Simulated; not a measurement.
Species: Db. Configuration: [Rn] 5f14 6d3 7s2 (the NIST ground configuration). Calculated with a radial shooting solver on a logarithmic mesh with Libxc functionals: Dirac Kohn-Sham, BLYP, spin-unpolarised, spherical densities, finite nucleus; open shells fill j = l - 1/2 first; Fermi nuclear charge, rms radius 5.96 fm (estimated from 0.836 A^(1/3) + 0.57 fm).

Unscreened Slater integrals over Kohn-Sham orbitals (cm^-1). Large and small components are both included. Empty in this configuration: 6d5/2.

| integral | value |
|---|---|
| F0(6d3/2,6d3/2) | 81310 |
| F2(6d3/2,6d3/2) | 40776 |
| F0(6d3/2,7s1/2) | 68944 |
| G2(6d3/2,7s1/2) | 26590 |
| F0(6d3/2,5f7/2) | 105870 |
| F2(6d3/2,5f7/2) | 29286 |
| G3(6d3/2,5f7/2) | 10526 |
| G5(6d3/2,5f7/2) | 8031.2 |
| F0(6d3/2,5f5/2) | 106210 |
| F2(6d3/2,5f5/2) | 28436 |
| G1(6d3/2,5f5/2) | 12237 |
| G3(6d3/2,5f5/2) | 9702.6 |
| F0(6d3/2,6d5/2) | 76584 |
| F2(6d3/2,6d5/2) | 37862 |
| G2(6d3/2,6d5/2) | 37668 |
| G4(6d3/2,6d5/2) | 24297 |
| F0(7s1/2,7s1/2) | 62471 |
| F0(7s1/2,5f7/2) | 80334 |
| G3(7s1/2,5f7/2) | 3394.9 |
| F0(7s1/2,5f5/2) | 80492 |
| G3(7s1/2,5f5/2) | 3212.8 |
| F0(7s1/2,6d5/2) | 66162 |
| G2(7s1/2,6d5/2) | 28079 |
| F0(5f7/2,5f7/2) | 217530 |
| F2(5f7/2,5f7/2) | 108600 |
| F4(5f7/2,5f7/2) | 71368 |
| F6(5f7/2,5f7/2) | 52611 |
| F0(5f7/2,5f5/2) | 220680 |
| F2(5f7/2,5f5/2) | 110220 |
| F4(5f7/2,5f5/2) | 72478 |
| G2(5f7/2,5f5/2) | 109980 |
| G4(5f7/2,5f5/2) | 72345 |
| G6(5f7/2,5f5/2) | 53356 |
| F0(5f7/2,6d5/2) | 96249 |
| F2(5f7/2,6d5/2) | 23996 |
| F4(5f7/2,6d5/2) | 11381 |
| G1(5f7/2,6d5/2) | 9938.9 |
| G3(5f7/2,6d5/2) | 7881.7 |
| G5(5f7/2,6d5/2) | 6054.1 |
| F0(5f5/2,5f5/2) | 223960 |
| F2(5f5/2,5f5/2) | 112020 |
| F4(5f5/2,5f5/2) | 73738 |
| F0(5f5/2,6d5/2) | 96503 |
| F2(5f5/2,6d5/2) | 23243 |
| F4(5f5/2,6d5/2) | 10833 |
| G1(5f5/2,6d5/2) | 8889.3 |
| G3(5f5/2,6d5/2) | 7229.9 |
| G5(5f5/2,6d5/2) | 5600.9 |
| F0(6d5/2,6d5/2) | 72527 |
| F2(6d5/2,6d5/2) | 35751 |
| F4(6d5/2,6d5/2) | 22955 |

The calculation behind this took 0.29 s on one thread (processor not recorded).
